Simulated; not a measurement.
Values are calculated unless marked as measured or tabulated.
Ni19+, configuration [He] 2s2 2p5 (the NIST ground configuration).

Level of theory: non-relativistic Kohn-Sham, PBE, spin-unpolarised, spherical densities, point nucleus (a radial shooting solver on a logarithmic mesh with Libxc functionals).

Energy parts (hartree):
total: -1281.42536
kinetic: 1281.07118
electron-nucleus: -2739.52245
Hartree: 216.96944
exchange-correlation: -39.94354

Orbitals (lengths in bohr, moments of r in powers of bohr):
| orbital | occ. | eigenvalue (hartree) | <r^2> |
|---|---|---|---|
| 1s | 2 | -328.7774 | 0.004017 |
| 2s | 2 | -62.60689 | 0.06795 |
| 2p | 5 | -58.66187 | 0.05276 |

The highest occupied level is 2p at -1596.3 eV. Virial ratio -V/T = 2.00028.

The calculation behind this took 0.05 s on one thread (processor not recorded).
